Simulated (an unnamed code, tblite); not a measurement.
Cost and result up the ladder for (MeBe-mu-H)2 (C2H8Be2) (12 atoms). Total charge 0; singlet. Geometry: PBE-D4/def2-TZVP.

```xyz
12

Be   -0.8446   -0.3027    0.4603
C    -2.2393   -0.8355    1.2500
H     0.5586   -0.1221    0.9250
Be    0.8387    0.2955   -0.4760
C     2.2380    0.8359   -1.2522
H    -0.5642    0.1145   -0.9404
H    -3.1713   -0.5739    0.7256
H    -2.3170   -0.4507    2.2801
H    -2.2312   -1.9371    1.3417
H     2.3166    1.9359   -1.1714
H     2.2522    0.6086   -2.3299
H     3.1635    0.4315   -0.8127
```

The unnamed code on 2 threads of Arm Neoverse V1 on a shared host; xTB runs through tblite on one thread. Times are rough, summed over both states, and most runs start from the orbitals of an earlier one. PBE0-D4/def2-TZVP serves as the yardstick here, not as an exact answer. The other state is a triplet.

The xTB rows come from tblite. HOMO above LUMO, or a gap near zero within one spin, warns that the state may not be the lowest or that an electron is smeared out.

xTB has no spin-polarisation term.

```
              level  functions  vertical triplet (eV)  difference from PBE0-D4/def2-TZVP (eV)                                  remarks
r2SCAN-D4/def2-TZVP        148                   4.42                                   -0.36                                        –
  PBE0-D4/def2-TZVP        148                   4.78                                    0.00                                        –
           GFN1-xTB         32                   4.30                                   -0.48                                        –
           GFN2-xTB         24                   4.33                                   -0.45                                        –
   PBE-D4/def2-TZVP        148                   4.26                                   -0.53  gap within one spin near zero (triplet)
```

Q: Estimate how long each takes.

A: PBE-D4/def2-TZVP 5 s; PBE0-D4/def2-TZVP 11 s; r2SCAN-D4/def2-TZVP 16 s. On shared hardware such times vary by a factor of up to 3.
